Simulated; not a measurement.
Reaction (redistribution): `C[O][Al]([OH])[CH2]Cl` + `Cl[SiH2][SnH3]` → `C[O][Al]([OH])[Cl]` + `ClC[SiH2][SnH3]`

Calculated with an electronic-structure code (gas phase, PBE0-D4/def2-TZVP geometries, no zero-point term in ΔE). CCSD(T)/CBS adds triple-zeta CCSD(T) − MP2 to the extrapolated MP2 energy (def2 sets, frozen cores). Functionals use def2-TZVPP. B3LYP here is the variant with VWN-RPA as its local correlation; programs differ in this. def2 core potentials past Kr. For Sn outer-core shells are correlated without core-valence functions, which leaves a few kJ/mol of doubt a bond. Each species was taken in one conformer, which may not be the lowest.

```json
{"level": "B3LYP-D4", "ΔE (kJ/mol)": "-63.4"}
{"level": "CCSD/def2-TZVPP", "ΔE (kJ/mol)": "-69.0"}
```

What does CCSD(T)/CBS give? (Best estimate.)

The calculation gave: -68.0 kJ/mol. The listed levels differ from it by 4.6, -1.0 kJ/mol.

Largest T1 diagnostic among the species: 0.012.

From PBE to PBE0 (25 % exact exchange), in def2-TZVPP and without D4, ΔE moves by −4.1 kJ/mol.

CCSD(T)/CBS has its own doubt, a few kJ/mol and more with outer-core shells, so smaller differences from it don't rank the levels.

Wall-clock times of runs on species here: PBE0-D4/def2-TZVP vibrational analysis (3 runs), 86 s to 4.1 min each. They ran on 2 to 4 threads of Arm Neoverse V1 or Intel Xeon at 2.6 GHz (where recorded). Some shared hosts; development build.
